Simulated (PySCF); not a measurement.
These 5 structures share the formula C8H12. Method used: PBE0-D3(BJ)/def2-SVP geometry optimisation, gas phase in PySCF. One conformer each; no zero-point energy, no entropy. No frequencies were run at this level. Point groups hold within 0.08 Å.

Question: Order them by energy at this level, lowest first, and give relative energies in kcal/mol.
A. `C1=C[C@H]2CC[C@@H]1CC2`
B. `[C:1]1=[CH:2][CH2:3][CH2:4][CH2:5][CH2:6][CH2:7][CH:8]=1` with C1–C2–C3–C4 -13°, C2–C3–C4–C5 -61°, C3–C4–C5–C6 113°, C4–C5–C6–C7 -79°
C. `[C@@H]12C=C(C)[C@H](C2)CC1`
D. `[CH2:1]=[C:2](/[CH:3]=[CH:4]/[CH3:5])[CH:6]1[CH2:7][CH2:8]1` with C1–C2–C3–C4 -177°, C1–C2–C6–C7 26°
E. `[CH2:1]=[CH:2]/[CH:3]=[CH:4]\[C:5](=[CH2:6])[CH2:7][CH3:8]` with C1–C2–C3–C4 180°, C3–C4–C5–C6 173°, C4–C5–C7–C8 -71°

Answer: A (0.0), C (6.3), B (36.3), E (37.8), D (38.4).

As drawn, the highest has a three-membered ring, which the lowest lacks. Neighbours under 2.5 kcal/mol apart (C1=CCCCCCC=1 and C=C/C=C\C(=C)CC; C=C/C=C\C(=C)CC and C=C(/C=C/C)C1CC1) can change places with a better method, another conformer or zero-point energy.

```csv
SMILES,E (Eh),E rel (kcal/mol),dipole (D),point group,"A, B, C (MHz)"
C1=C[C@H]2CC[C@@H]1CC2,-311.48360,0.0,0.24,C2v,"2592, 2525, 2479"
CC1=C[C@@H]2CC[C@H]1C2,-311.47359,6.3,0.38,C1,"3559, 1975, 1816"
C1=CCCCCCC=1,-311.42571,36.3,0.89,C1,"2926, 2092, 1377"
C=C/C=C\C(=C)CC,-311.42337,37.8,0.34,C1,"3235, 1278, 984.0"
C=C(/C=C/C)C1CC1,-311.42241,38.4,0.69,C1,"3553, 1245, 974.9"
```

Time and hardware: 5 timed runs behind this (PBE0-D3(BJ)/def2-SVP geometry optimisation; inputs of 20 atoms) needed 57 s to 3 min of wall time each (median 2.8 min), on one thread of Arm Neoverse N1 (where recorded). Some hosts were shared with other jobs, which can slow a run.
